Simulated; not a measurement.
Reactions of `C#CC[SiH2][GaH2]`.

Isolated molecules relaxed with PBE0-D4/def2-TZVP; ΔE leaves out vibrations. CCSD(T)/CBS adds triple-zeta CCSD(T) − MP2 to the extrapolated MP2 energy (def2 sets, frozen cores). This one scheme is used for every species. Double bonds are as drawn, so ΔE can hold a change between cis and trans. DFT in def2-TZVPP. For Ga outer-core shells are correlated without core-valence functions, which leaves a few kJ/mol of doubt a bond. Scalar relativity is left out up to krypton. One conformer a species, not always the lowest.

```tsv
reaction	CCSD(T)/CBS(def2) (kcal/mol)
`C#CC[SiH2][GaH2]` → `[SiH3]C1=[CH][GaH][CH2]1`	-8.6
`C#CC[SiH2][GaH2]` + NH₃ → `N[SiH2][GaH2]` + `C#CC`	?
`C#CC[SiH2][GaH2]` + H₂O → `C#CCO` + `[SiH3][GaH2]`	27.8
`C#CC[SiH2][GaH2]` + `C[SiH](C)C` → `C#CC[SiH3]` + `C[Si](C)(C)[GaH2]`	6.9
`C#CC[SiH2][GaH2]` + `O=CO` → `C#CCOC=O` + `[SiH3][GaH2]`	?
`C#CC[SiH2][GaH2]` + H–F → `C#CC[SiH2]F` + `[GaH3]`	?
`C#CC[SiH2][GaH2]` + `C/N=C/OC` → `CO/C=[N]/[GaH2]` + `C#CC[SiH2]C`	-18.5
`C#CC[SiH2][GaH2]` + `C#CO` → `C#C[SiH2][GaH2]` + `C#CCO`	-5.7
`C#CC[SiH2][GaH2]` + CH₄ → `C#CC[SiH2]C` + `[GaH3]`	9.9
`C#CC[SiH2][GaH2]` + `CCS` → `CC[S][GaH2]` + `C#CC[SiH3]`	-16.8
```

**Question.** Fill in the missing values. (Estimate.)

**Answer.** Computed: `C#CC[SiH2][GaH2]` + NH₃ → `N[SiH2][GaH2]` + `C#CC`: -4.9 kcal/mol; `C#CC[SiH2][GaH2]` + `O=CO` → `C#CCOC=O` + `[SiH3][GaH2]`: +25.7 kcal/mol; `C#CC[SiH2][GaH2]` + H–F → `C#CC[SiH2]F` + `[GaH3]`: -23.1 kcal/mol.

Largest T1 diagnostic: 0.016, for `O=CO`.

Wall times of runs on species here (2 to 16 atoms): PBE0-D4/def2-TZVPP single point (24 runs), 0.15 to 5.5 s each on 2 to 4 threads, plus one NVIDIA H100 GPU for one of the runs; PBE0-D4/def2-TZVP vibrational analysis (20 runs), 0.8 s to 4.1 min each on 2 to 4 threads. They ran on various AMD EPYC, Arm Neoverse and Intel Xeon processors (where recorded). Some hosts and some GPUs were shared with other jobs. The program was a development build.
